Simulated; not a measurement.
Results of a calculation; reference values are marked as such.
The cobalt ion Co4+, 23 electrons, occupied as [Ar] 3d5 (the NIST ground configuration).

Level of theory: Dirac Kohn-Sham, PBEsol, spin-unpolarised, spherical densities, point nucleus; open shells are shared between the two j in proportion to 2j + 1; speed of light set to 685.18 atomic units (5 times the physical value, a model run) (a radial shooting solver on a logarithmic mesh with Libxc functionals).

Energy parts (hartree):
| part | energy |
|---|---|
| total | -1377.29556 |
| kinetic | 1377.06975 |
| electron-nucleus | -3232.59355 |
| Hartree | 534.05788 |
| exchange-correlation | -55.82964 |

Orbitals (lengths in bohr, moments of r in powers of bohr; <r^-3> diverges for s and p1/2; r(max) is where P^2 peaks; r(90%) holds 90 % of the orbital's charge):
orbital  occ.  eigenvalue (hartree)  <r^-3>  r(90%)      <r>   r(max)
1s1/2       2             -278.3392       -   0.101  0.05692  0.03749
2s1/2       2             -34.76744       -   0.400   0.2588   0.2161
2p1/2       2             -30.49883       -   0.370   0.2262   0.1732
2p3/2       4             -30.47753   527.3   0.370   0.2263   0.1733
3s1/2       2              -5.87368       -    1.15   0.7690   0.6719
3p1/2       2              -4.58257       -    1.21   0.7948   0.6743
3p3/2       4              -4.57975   69.99    1.22   0.7952   0.6745
3d3/2       2              -2.43535   7.444    1.44   0.8744   0.6372
3d5/2       3              -2.43499   7.438    1.44   0.8745   0.6373

The highest occupied level is 3d5/2 at -66.259 eV. The density falls to 0.001 e/bohr^3 at r = 2.48 bohr.

Run time: the calculation behind this needed 0.08 s of wall time on one thread (processor not recorded).
